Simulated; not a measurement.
Reactions of `[OH][Ge]([Cl])([Cl])[Cl]`.

Computed with an electronic-structure code on PBE0-D4/def2-TZVP structures; ΔE is electronic, products minus reactants. CBS: MP2 limit from def2 TZ/QZ plus the TZ coupled-cluster correction, frozen cores. This one scheme is used for every species. DFT in def2-TZVPP. Elements past krypton have def2 core potentials. For Ge, Hf, I, Se outer-core shells are correlated without core-valence functions, which leaves a few kJ/mol of doubt a bond. Scalar relativity is left out up to krypton. Each species was taken in one conformer, which may not be the lowest.

```csv
reaction,CCSD(T)/CBS(def2) (eV)
`[OH][Ge]([Cl])([Cl])[Cl]` + `BB(C)Cl` → germanium tetrachloride + `BB(C)O`,?
`[OH][Ge]([Cl])([Cl])[Cl]` + `OC[SiH](O)F` → `[OH][Ge]([OH])([Cl])[Cl]` + `O[SiH](F)CCl`,-0.16
`[OH][Ge]([Cl])([Cl])[Cl]` + H₂ → `[Cl][GeH]([Cl])[Cl]` + H₂O,?
`[OH][Ge]([Cl])([Cl])[Cl]` + `[Cl][Hf]([Cl])([Cl])[I]` → `[Cl][Ge]([Cl])([Cl])[I]` + `[OH][Hf]([Cl])([Cl])[Cl]`,-0.34
`[OH][Ge]([Cl])([Cl])[Cl]` + H–F → `[OH][Ge]([F])([Cl])[Cl]` + HCl,0.10
`[OH][Ge]([Cl])([Cl])[Cl]` + CH₃OH → `C[O][Ge]([OH])([Cl])[Cl]` + HCl,0.21
`[OH][Ge]([Cl])([Cl])[Cl]` → Cl₂ + `[OH][Ge][Cl]`,3.54
`[OH][Ge]([Cl])([Cl])[Cl]` + H₂Se → `[Cl][Ge]([Cl])([Cl])[SeH]` + H₂O,-0.29
`[OH][Ge]([Cl])([Cl])[Cl]` + H₂ → `[OH][GeH]([Cl])[Cl]` + HCl,0.44
`[OH][Ge]([Cl])([Cl])[Cl]` + H–F → `[F][Ge]([Cl])([Cl])[Cl]` + H₂O,?
```

Question: Fill in the missing values. (An estimate is asked.)

Answer: Computed: `[OH][Ge]([Cl])([Cl])[Cl]` + `BB(C)Cl` → germanium tetrachloride + `BB(C)O`: -0.54 eV; `[OH][Ge]([Cl])([Cl])[Cl]` + H₂ → `[Cl][GeH]([Cl])[Cl]` + H₂O: +0.13 eV; `[OH][Ge]([Cl])([Cl])[Cl]` + H–F → `[F][Ge]([Cl])([Cl])[Cl]` + H₂O: -0.18 eV.

Largest T1 diagnostic: 0.014, for `[OH][Ge][Cl]`.

Wall-clock times of runs on species here (2 to 10 atoms): PBE0-D4/def2-TZVPP single point (24 runs), 0.05 to 7 s each on 2 to 4 threads, plus one NVIDIA H100 GPU for one of the runs; PBE0-D4/def2-TZVP vibrational analysis (23 runs), 0.15 s to 2.7 min each on 2 to 4 threads. They ran on various AMD EPYC, Arm Neoverse and Intel Xeon processors (where recorded). Some hosts and some GPUs were shared, and the program was a development build.
